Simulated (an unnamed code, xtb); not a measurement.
# Relative energy of two isomers of C5H4FOS+

We compare X, `Oc1cccc(F)[s+]1`, a singlet, with Y, `Oc1cc(F)cc[s+]1`, a singlet. Both are isolated ions in the gas phase, relaxed with PBE-D3(BJ)/def2-SVP; the shapes shown needn't be the lowest conformers.

X (Å):

```xyz
12

C     0.1928   -1.4295   -1.3317
C    -1.0032   -0.7018   -1.3880
C    -1.0664    0.6816   -1.1963
C     0.0476    1.5011   -0.9272
C     1.3213    0.9765   -0.8311
F     2.3646    1.7284   -0.5813
O     0.3188   -2.7306   -1.5029
S     1.7506   -0.6999   -1.0157
H    -0.5427   -3.1670   -1.6826
H    -1.9311   -1.2598   -1.5942
H    -2.0540    1.1640   -1.2600
H    -0.0652    2.5868   -0.7852
```

Y (Å):

```xyz
12

C    -0.1375   -1.0909   -2.0974
C    -0.4835    0.2586   -2.2464
C    -0.3544    1.1869   -1.2121
C     0.1318    0.8904    0.0905
C     0.5237   -0.3785    0.4367
F    -0.7064    2.4286   -1.4536
O    -0.2939   -1.8953   -3.1311
S     0.4895   -1.7476   -0.6053
H    -0.0339   -2.8273   -2.9637
H    -0.8714    0.5851   -3.2239
H     0.1907    1.7046    0.8290
H     0.9027   -0.6245    1.4423
```

Estimate E(Y) − E(X) at the level CCSD(T)/def2-SVP + ΔMP2/def2-TZVPP.

Calculated at CCSD(T)/def2-SVP + ΔMP2/def2-TZVPP: E(Y) − E(X) = −5.6 kcal/mol, so structure Y lies lower.

The same difference at several levels:

| level | geometry | E(Y) − E(X) (kcal/mol) | departure from the last row (kcal/mol) | job, with rough time for the two |
| --- | --- | --- | --- | --- |
| GFN2-xTB | GFN2-xTB | −4.3 | +1.4 | optimisation |
| HF/STO-3G | GFN2-xTB | −0.8 | +4.9 | single point, 0.4 s |
| r2SCAN-D4/def2-SVP | GFN2-xTB | −5.7 | 0.0 | single point, 4.3 s |
| PBE-D3(BJ)/def2-SVP | PBE-D3(BJ)/def2-SVP | −5.1 | +0.6 | optimisation, 15 s |
| HF/def2-SVP | PBE-D3(BJ)/def2-SVP | −6.1 | −0.4 | part of the CCSD(T) run |
| MP2/def2-SVP | PBE-D3(BJ)/def2-SVP | −6.0 | −0.4 | part of the CCSD(T) run |
| CCSD(T)/def2-SVP | PBE-D3(BJ)/def2-SVP | −5.5 | +0.1 | single point |
| CCSD(T)/def2-SVP + ΔMP2/def2-TZVPP | PBE-D3(BJ)/def2-SVP | −5.6 |  | single point, 72 s |

As drawn, both hold the same kinds of bond in the same numbers.

The levels shown agree on the order. The largest departure from CCSD(T)/def2-SVP + ΔMP2/def2-TZVPP is that of HF/STO-3G, 4.9 kcal/mol. The last row adds to CCSD(T) the change of the MP2 difference between the two basis sets, here −0.1 kcal/mol.

With thermal terms from frequencies at re-optimised GFN2-xTB minima (ideal gas, soft modes damped towards free rotors, one conformer each, 298.15 K, 1 atm): the zero-point term adds 0.0 kcal/mol; ΔH is −5.7 and ΔG −5.6 kcal/mol.

The correlated steps freeze 12 core orbitals. Codes used: unnamed code, xtb 6.7.1; the last row on 4 threads of Arm Neoverse V1 on a shared host.

Wall time of the runs with 12 atoms in the input: unnamed code (10 runs), 0.2 to 27 s each. They ran on 4 threads of Arm Neoverse V1. Each time covers all that its run computed. The machines were shared, so the times are rough. The unnamed code was a development build.
